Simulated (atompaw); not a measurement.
**Plane-wave convergence, PAW (atompaw) potential for gold**

```json
{
  "Element": "gold (Au)",
  "Generator": "atompaw 4.2.0.5",
  "Type": "PAW",
  "Functional": "PBE",
  "Relativity": "scalar-relativistic",
  "Frozen core": "[Xe] 4f14",
  "Valence charge": "11",
  "Reference configuration": "5d10 6s0.5 6p0 (charge +0.5)",
  "Partial waves": "6s (bound): rc 3.00 bohr; 6s channel at 0.3 Ry: rc 3.00 bohr; 6p (bound, empty): rc 3.00 bohr; 6p channel at 1.65 Ry: rc 3.00 bohr; 5d (bound): rc 3.00 bohr; 5d channel at 0.65 Ry: rc 1.50 bohr; 5f channel at 0.05 Ry: rc 3.00 bohr; 5f channel at 2.6 Ry: rc 3.00 bohr",
  "Local potential": "bessel scheme, radius 2.15 bohr",
  "Core correction": "smooth core density matched at 1.80 bohr",
  "Augmentation charge": "gaussian compensation charge, radius 2.35 bohr; PAW radius 3.00 bohr; waves and projectors: custom polynom2 7 10 vanderbiltortho"
}
```

The pseudo-atom Hamiltonian at the reference potential is diagonalised in spherical Bessel functions j_l(qr) that vanish at 20 bohr, with q² up to the cutoff. All-electron valence levels (Ry): 6s -0.6891, 6p -0.2624, 5d -0.8057.

Task: How do the lowest levels (Ry) of each channel move with the cutoff, and are there ghosts?

Result:

| cutoff (Ry) | s #1 | p #1 | d #1 | d #2 | f #1 | f #2 | Σ f·Δε (mRy) |
| --- | --- | --- | --- | --- | --- | --- | --- |
| 8 | -0.6878 | -0.2620 | -0.7941 | -0.0238 | 0.0371 | 0.1492 | 116.0 |
| 10 | -0.6882 | -0.2621 | -0.7985 | -0.0242 | 0.0371 | 0.1492 | 71.7 |
| 15 | -0.6889 | -0.2623 | -0.8028 | -0.0254 | 0.0371 | 0.1491 | 28.9 |
| 18 | -0.6889 | -0.2623 | -0.8036 | -0.0262 | 0.0371 | 0.1491 | 20.7 |
| 21 | -0.6890 | -0.2623 | -0.8046 | -0.0265 | 0.0371 | 0.1491 | 10.1 |
| 30 | -0.6891 | -0.2624 | -0.8051 | -0.0266 | 0.0371 | 0.1491 | 5.6 |
| 35 | -0.6891 | -0.2624 | -0.8054 | -0.0266 | 0.0371 | 0.1491 | 2.4 |
| 40 | -0.6891 | -0.2624 | -0.8055 | -0.0266 | 0.0371 | 0.1491 | 1.9 |
| 45 | -0.6891 | -0.2624 | -0.8055 | -0.0266 | 0.0371 | 0.1491 | 1.5 |
| 55 | -0.6891 | -0.2624 | -0.8056 | -0.0266 | 0.0371 | 0.1491 | 0.7 |
| 60 | -0.6891 | -0.2624 | -0.8056 | -0.0266 | 0.0371 | 0.1491 | 0.6 |
| 400 | -0.6891 | -0.2624 | -0.8057 | -0.0266 | 0.0371 | 0.1491 | 0.0 |

Result: no extra level below or beside the all-electron valence levels (s, p, d, f tested); 10 mRy is reached at 25 Ry and 1 mRy at 50 Ry.

Cost: the atompaw run behind this took 13 s of wall time on one thread (processor not recorded).
